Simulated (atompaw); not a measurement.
# PBEsol PAW (atompaw) dataset for Ag (Z = 47), scalar-relativistic all-electron reference.

Input for atompaw 4.2.0.5:

```
Ag 47
GGA-PBESOL scalarrelativistic loggrid 1500 logderivrange -4 5 226
5 5 4 0 0 0
5 0 0
5 1 0
4 2 9.5
0 0 0
c
c
c
c
v
c
c
c
v
c
v
2
2.30 1.85 1.95 1.65
y
-0.3
n
y
0.25
n
y
3.15
n
custom rrkj vanderbiltortho besselshape
3 0.5 vpsmatchnc
2.30
2.30
2.05
2.30
2.30
1.50
PWSCFOUT
UPFDX 0.0125d0 UPFXMIN -7.d0 UPFZMESH 47.d0
END
```

Command:

```bash
atompaw < Ag.input > Ag.log
```

Resulting log (summary file):

```
Completed calculations for Ag (AE)

 Exchange-correlation type: GGA, Perdew-Burke-Ernzerhof modified (PBEsol)

 Radial integration grid is logarithmic
 r0 =   1.8425370E-04 h =   8.6599239E-03   n =      1500 rmax =   8.0000000E+01

 Scalar relativistic calculation

 AEatom converged in  26 iterations
   nz     =  47.00
   delta  =       6.181358866307E-16

 All Electron Orbital energies:
  n  l      occupancy      energy
  1  0      2.0000000E+00 -1.8618295E+03
  2  0      2.0000000E+00 -2.7509156E+02
  3  0      2.0000000E+00 -5.1321873E+01
  4  0      2.0000000E+00 -8.0913299E+00
  5  0      0.0000000E+00 -1.1622410E+00
  2  1      6.0000000E+00 -2.4690845E+02
  3  1      6.0000000E+00 -4.2066751E+01
  4  1      6.0000000E+00 -5.4090540E+00
  5  1      0.0000000E+00 -7.3428036E-01
  3  2      1.0000000E+01 -2.7460499E+01
  4  2      9.5000000E+00 -1.6200019E+00

 Total energy
   Total                    :   -10625.74697279022439

 ---
 Completed calculations for Ag (SC)

 Exchange-correlation type: GGA, Perdew-Burke-Ernzerhof modified (PBEsol)

 Radial integration grid is logarithmic
 r0 =   1.8425370E-04 h =   8.6599239E-03   n =      1500 rmax =   8.0000000E+01

 Scalar relativistic calculation

 SCatom converged in   2 iterations
   nz     =  47.00
   delta  =       7.826962096728E-17

 Valence Electron Orbital energies:
  n  l      occupancy      energy
   5  0      0.0000000E+00 -1.1622410E+00
   5  1      0.0000000E+00 -7.3428036E-01
   4  2      9.5000000E+00 -1.6200019E+00

 Total energy
   Total                    :   -10625.74697278596796
   Valence                  :     -348.73957164789340

 PAW parameters:
       lmax =            2
         rc =    2.3164608741343140
        irc =         1091
   rc_shape =    1.8654889902850436
    rc_vloc =    1.9649911787344434
    rc_core =    1.6524706749619704
   Vloc: VPS match (norm-conservation) with l= 3;e=   5.0000E-01
   Projector type: RRKJ pseudization + Vanderbilt ortho.
   Bessel compensation charge shape zeroed at   1.8655E+00

 Number of basis functions     6
 No.   n  nodes  l      Energy         Cp coeff         Occ
  1    5    4    0   -0.1162241E+01  0.2164744E+03  0.0000000E+00
  2  999    5    0   -0.3000000E+00  0.4462515E+02  0.0000000E+00
  3    5    3    1   -0.7342804E+00  0.1316194E+03  0.0000000E+00
  4  999    4    1    0.2500000E+00  0.9319624E+01  0.0000000E+00
  5    4    1    2   -0.1620002E+01 -0.1171816E+01  0.9500000E+01
  6  999    2    2    0.3150000E+01  0.1021784E+00  0.0000000E+00

 Eigenvalues of overlap operator (in the basis of projectors):
    1        1.65222918E-01
    2        1.98487572E-01
    3        7.96740831E-01
    4        3.72525710E+01
    5        3.29504535E+02
    6        1.38055668E+05

 Orbital leakage outside PAW augmentation regions
   orb  is_core?  %out_of_sphere
   1 0    T           0.00
   2 0    T           0.00
   3 0    T           0.00
   4 0    T           0.09
   5 0    F          60.70
   2 1    T           0.00
   3 1    T           0.00
   4 1    T           0.39
   5 1    F          80.98
   3 2    T           0.00
   4 2    F           7.12

 Summary of PAW energies
   Total valence energy     :   -348.73640903794950
   Smooth energy            :     25.72277087889957
   One center               :   -374.45917991684905
   Smooth kinetic           :     17.19097110006221
   Vloc energy              :     -3.85553035089125
   Smooth exch-corr         :     -8.42152033532912
   One-center xc            :   -283.83152573966083
```

Note: ghost states, extra bound levels that the all-electron valence spectrum of the same l lacks: s at -821.2 eV, p at -173.4 eV. A true bound ghost makes a file unfit for plane-wave use.

The run took about 3.4 s on one core of a shared server CPU.
